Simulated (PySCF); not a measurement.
C4H7OSi (doublet state).
Numbering: `[CH:1]#[C:2][Si@H:3]([OH:4])[CH2:5][CH2:6]` (hydrogens: H7 on C1; H8 on Si3; H9 on O4; H10, H11 on C5; H12, H13 on C6)

Structure used (GFN2-xTB), in Å, numbered top down from 1:
```
atom  x, y, z in Å
C1     2.453    1.462    0.194
C2     1.718    0.511    0.156
Si3    0.570   -0.943    0.113
O4     0.398   -1.552   -1.385
C5    -1.145   -0.280    0.761
C6    -1.683    0.648   -0.222
H7     3.099    2.292    0.228
H8     1.086   -2.084    0.856
H9    -0.075   -1.083   -2.067
H10   -1.799   -1.141    0.899
H11   -0.984    0.200    1.724
H12   -2.251    0.291   -1.061
H13   -1.391    1.680   -0.213
```

The hyperfine couplings belong to this conformer and change with its torsions.

The calculation used UKS B3LYP, pcH-1 on C H O Si, non-relativistic, mean-field spin-orbit, GIAO (PySCF 2.14.0). Geometry: GFN2-xTB, one conformer, isolated molecule. A GFN2-xTB geometry isn't a minimum of the functional, and hyperfine couplings can be far from their values at a DFT geometry. Stability of the SCF solution: not tested.

Problem. Predict the first-order ENDOR lines of C6, C5, C1, C2, H12/H13, H11, H10, H8, H9 and Si3 under fast tumbling at B = 336.1 mT (X band).

Solution. ν± = |νn ± a/2|, one line for each electron-spin manifold; νn = |g_N| × 7.62259 MHz/T × B.

```tsv
nuclei	isotope	g_N	νn (MHz)	a_iso (MHz)	lower line (MHz)	upper line (MHz)
C6	13C	1.4048	3.60	89.17	40.99	48.18
C5	13C	1.4048	3.60	-30.12	11.46	18.66
C1	13C	1.4048	3.60	1.94	2.63	4.57
C2	13C	1.4048	3.60	-1.52	2.84	4.36
H12/H13	1H	5.5857	14.31	-59.87	15.62	44.24
H11	1H	5.5857	14.31	53.93	12.65	41.27
H10	1H	5.5857	14.31	46.58	8.98	37.60
H8	1H	5.5857	14.31	27.67	0.48	28.15
H9	1H	5.5857	14.31	-0.77	13.93	14.69
Si3	29Si	-1.1106	2.85	-152.66	73.48	79.17
```

The rows for 13C and 29Si, of low natural abundance, apply to labelled samples.

Problem. Which pairs are centred on the nuclear Larmor frequency, and which on half the coupling?

Solution. Centred on νn, since |a| < 2νn: C1, C2, H8 and H9. Centred on |a|/2 and split by 2νn: C6, C5, H12/H13, H11, H10 and Si3.

Problem. At what field would the lower line of H12/H13 fall to zero frequency?

Solution. Where νn = |a|/2, that is B = 29.93 MHz/(5.5857 × 7.62259 MHz/T) = 703 mT, as far as first order holds there.

Class means assume fast exchange of nuclei equivalent by connectivity; if that motion is slow, each nucleus keeps its own coupling.

The Mulliken spin populations are largest on C6 (+1.01), Si3 (+0.08) and C5 (-0.07). C6 is the only atom above +0.15. The positive populations add up to 1.16 and the negative ones to -0.16, together 2S = 1. The angles at C6 add up to 359.3°, so it is planar; its axial dipolar tensor and the negative couplings of its protons fit spin in a p orbital normal to that plane.

Hardware: Arm Neoverse V1, one thread, no GPU, shared host. Cost: 44 s of wall time (with the writing of density and orbital grids), 0.88 GiB resident at most.
